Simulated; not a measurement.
Task: Species: No III. Configuration: [Rn] 5f14. Method: scalar-relativistic Kohn-Sham, PBE, spin-polarised, spherical densities, point nucleus; hard spherical wall at 1.5 bohr; computed with a radial shooting solver on a logarithmic mesh with Libxc functionals. Some entries of the table are withheld. Estimate them.

orbital,occ.,eigenvalue (eV),<r> (bohr)
1s,2,-150326.3,0.01157
2s,2,-29170.36,0.04856
2p,6,-23108.64,0.04692
3s,2,(1),0.1259
3p,6,-5850.269,0.1329
3d,10,-4666.348,0.1217
4s,2,-1922.098,0.2703
4p,6,(2),(3)
4d,10,-940.8121,0.3071
4f,14,-489.7352,0.2971
5s,2,-363.8083,0.5545
5p,6,-199.1967,0.6371
5d,10,-49.0602,(4)
6s,2,52.5823,0.9343
5f,14,97.4770,0.8165
6p,6,133.3225,0.9457
6d,0,231.5278,0.9235
7s,0,442.4823,0.9099
7p,0,(5),0.8959

Result: 
(1) 3s eigenvalue (eV): -7491.390
(2) 4p eigenvalue (eV): -1391.156
(3) 4p <r> (bohr): 0.2968
(4) 5d <r> (bohr): 0.7233
(5) 7p eigenvalue (eV): 553.5324

Cost: the calculation behind this took 0.33 s on one thread (processor not recorded).
